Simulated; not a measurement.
Reactions of ClF3Sn, SMILES `[F][Sn]([F])([F])[Cl]`.

Calculated with an electronic-structure code (gas phase, PBE0-D4/def2-TZVP geometries, no zero-point term in ΔE). CCSD(T)/CBS adds triple-zeta CCSD(T) − MP2 to the extrapolated MP2 energy (def2 sets, frozen cores). This one scheme is used for every species. Functionals use def2-TZVPP. Elements past krypton have def2 core potentials. For Br, I, In, Mg, Sn outer-core shells are correlated without core-valence functions, which leaves a few kJ/mol of doubt a bond. Scalar relativity is left out up to krypton. One conformer a species, not always the lowest.

| reaction | CCSD(T)/CBS(def2) (eV) |
| --- | --- |
| `[F][Sn]([F])([F])[Cl]` + `F[SiH2]I` → `[F][Sn]([F])([Cl])[I]` + `F[SiH2]F` | ? |
| `[F][Sn]([F])([F])[Cl]` + H–F → `[F][Sn]([F])([F])[F]` + HCl | ? |
| `[F][Sn]([F])([F])[Cl]` + `CC1CCC1` → `[CH3][Sn]([F])([F])[Cl]` + `FC1CCC1` | 0.47 |
| `[F][Sn]([F])([F])[Cl]` + `[Cl][SnH2][Br]` → `[F][Sn]([F])([Cl])[Cl]` + `[F][SnH2][Br]` | -0.05 |
| `[F][Sn]([F])([F])[Cl]` + `[SH][Mg][Cl]` → `[F][Sn]([F])([F])[SH]` + `[Cl][Mg][Cl]` | -0.58 |
| `[F][Sn]([F])([F])[Cl]` + HI → `[F][Sn]([F])([Cl])[I]` + H–F | -0.78 |
| `[F][Sn]([F])([F])[Cl]` + `C[O][InH][O]C` → `C[O][Sn]([F])([F])[F]` + `C[O][InH][Cl]` | -0.43 |
| `[F][Sn]([F])([F])[Cl]` + `FC1([SiH3])N[SiH2]1` → `[F][Sn]([F])([SiH3])[Cl]` + `FC1(F)N[SiH2]1` | ? |
| `[F][Sn]([F])([F])[Cl]` + `OC(O)I` → `[F][Sn]([F])([F])[I]` + `OC(O)Cl` | -0.31 |
| `[F][Sn]([F])([F])[Cl]` + HBr → `[F][Sn]([F])([F])[Br]` + HCl | -0.20 |

Task: Fill in the missing values. (Best estimate.)

Result: The calculation gave: `[F][Sn]([F])([F])[Cl]` + `F[SiH2]I` → `[F][Sn]([F])([Cl])[I]` + `F[SiH2]F`: -1.43 eV; `[F][Sn]([F])([F])[Cl]` + H–F → `[F][Sn]([F])([F])[F]` + HCl: +0.47 eV; `[F][Sn]([F])([F])[Cl]` + `FC1([SiH3])N[SiH2]1` → `[F][Sn]([F])([SiH3])[Cl]` + `FC1(F)N[SiH2]1`: +0.28 eV.

Largest T1 diagnostic: 0.017, for `C[O][InH][O]C`.

Wall times of runs on species here (2 to 15 atoms): PBE0-D4/def2-TZVPP single point (28 runs), 0.15 to 9.6 s each on 2 to 4 threads; PBE0-D4/def2-TZVP vibrational analysis (25 runs), 1.2 s to 3.9 min each on 2 to 4 threads, plus one NVIDIA H100 GPU for one of the runs. They ran on various AMD EPYC, Arm Neoverse and Intel Xeon processors (where recorded). Some hosts and some GPUs were shared with other jobs. The program was a development build.
